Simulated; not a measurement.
The numbers below are computed, except where a source is named.
All-electron atom: Es3+ in [Rn] 5f9 7p1 (not the ground configuration).

Code: a radial shooting solver on a logarithmic mesh with Libxc functionals. Model: scalar-relativistic Kohn-Sham, r2SCAN, spin-polarised, spherical densities, finite nucleus; open shells are filled with parallel spins first (spin-orbit coupling, left out, can overturn this in heavy ions); meta-GGA in the generalised Kohn-Sham scheme; Fermi nuclear charge, rms radius 5.85 fm (estimated from 0.836 A^(1/3) + 0.57 fm).

Energy parts (hartree):
part                       energy
total                 -33796.3654
kinetic                41074.1080
electron-nucleus      -86642.9442
Hartree                12311.3886
exchange-correlation    -538.9178

Orbitals (lengths in bohr, moments of r in powers of bohr):
1s up: occ. 1; eigenvalue (hartree) -5114.616; <1/r> 140.8; <r^4> 1.313e-07
1s down: occ. 1; eigenvalue (hartree) -5114.616; <1/r> 140.8; <r^4> 1.313e-07
2s up: occ. 1; eigenvalue (hartree) -986.8992; <1/r> 33.28; <r^4> 0.00001729
2s down: occ. 1; eigenvalue (hartree) -986.8991; <1/r> 33.28; <r^4> 0.00001729
2p up: occ. 3; eigenvalue (hartree) -797.1607; <1/r> 26.56; <r^4> 0.00001709
2p down: occ. 3; eigenvalue (hartree) -797.1600; <1/r> 26.56; <r^4> 0.00001709
3s up: occ. 1; eigenvalue (hartree) -256.6244; <1/r> 12.18; <r^4> 0.0006069
3s down: occ. 1; eigenvalue (hartree) -256.5848; <1/r> 12.18; <r^4> 0.0006068
3p up: occ. 3; eigenvalue (hartree) -204.6868; <1/r> 10.32; <r^4> 0.0007705
3p down: occ. 3; eigenvalue (hartree) -204.6445; <1/r> 10.32; <r^4> 0.0007703
3d up: occ. 5; eigenvalue (hartree) -164.4864; <1/r> 9.471; <r^4> 0.0006031
3d down: occ. 5; eigenvalue (hartree) -164.4540; <1/r> 9.472; <r^4> 0.0006029
4s up: occ. 1; eigenvalue (hartree) -69.49463; <1/r> 5.332; <r^4> 0.01179
4s down: occ. 1; eigenvalue (hartree) -69.47655; <1/r> 5.330; <r^4> 0.01180
4p up: occ. 3; eigenvalue (hartree) -52.52937; <1/r> 4.601; <r^4> 0.01702
4p down: occ. 3; eigenvalue (hartree) -52.51856; <1/r> 4.599; <r^4> 0.01702
4d up: occ. 5; eigenvalue (hartree) -37.13939; <1/r> 4.148; <r^4> 0.02102
4d down: occ. 5; eigenvalue (hartree) -37.12518; <1/r> 4.147; <r^4> 0.02099
4f up: occ. 7; eigenvalue (hartree) -21.50981; <1/r> 3.805; <r^4> 0.02171
4f down: occ. 7; eigenvalue (hartree) -21.47751; <1/r> 3.804; <r^4> 0.02164
5s up: occ. 1; eigenvalue (hartree) -17.10323; <1/r> 2.444; <r^4> 0.1972
5s down: occ. 1; eigenvalue (hartree) -16.99585; <1/r> 2.455; <r^4> 0.1949
5p up: occ. 3; eigenvalue (hartree) -11.72379; <1/r> 2.087; <r^4> 0.3300
5p down: occ. 3; eigenvalue (hartree) -11.57685; <1/r> 2.097; <r^4> 0.3266
5d up: occ. 5; eigenvalue (hartree) -6.46688; <1/r> 1.760; <r^4> 0.6261
5d down: occ. 5; eigenvalue (hartree) -6.29440; <1/r> 1.767; <r^4> 0.6262
5f up: occ. 7; eigenvalue (hartree) -1.61999; <1/r> 1.257; <r^4> 3.148
5f down: occ. 2; eigenvalue (hartree) -1.45689; <1/r> 1.241; <r^4> 3.543
6s up: occ. 1; eigenvalue (hartree) -3.57430; <1/r> 1.070; <r^4> 4.229
6s down: occ. 1; eigenvalue (hartree) -3.44911; <1/r> 1.052; <r^4> 4.494
6p up: occ. 3; eigenvalue (hartree) -2.21629; <1/r> 0.8526; <r^4> 9.742
6p down: occ. 3; eigenvalue (hartree) -2.13773; <1/r> 0.8355; <r^4> 10.28
7p up: occ. 1; eigenvalue (hartree) -0.73095; <1/r> 0.3439; <r^4> 282.0

The highest occupied level is 7p up at -19.890 eV. The spin density at the nucleus is -4.3 e/bohr^3 (1s -0.5, 2s -2.0, 3s -40.9, 4s 53.7, 5s -149.4, 6s 134.7). Spin moment in Bohr magnetons: 6. The electron density at the nucleus is 1.255e+07 e/bohr^3 (large components only). Summed over all electrons, <r^2> = 59.44 bohr^2, which gives a Langevin (diamagnetic) susceptibility term of -47.1 x 10^-6 cm^3/mol. The density falls to 0.001 e/bohr^3 at r = 4.44 bohr.

Time and hardware: the run behind this took 0.28 s of wall time on one thread (processor not recorded).
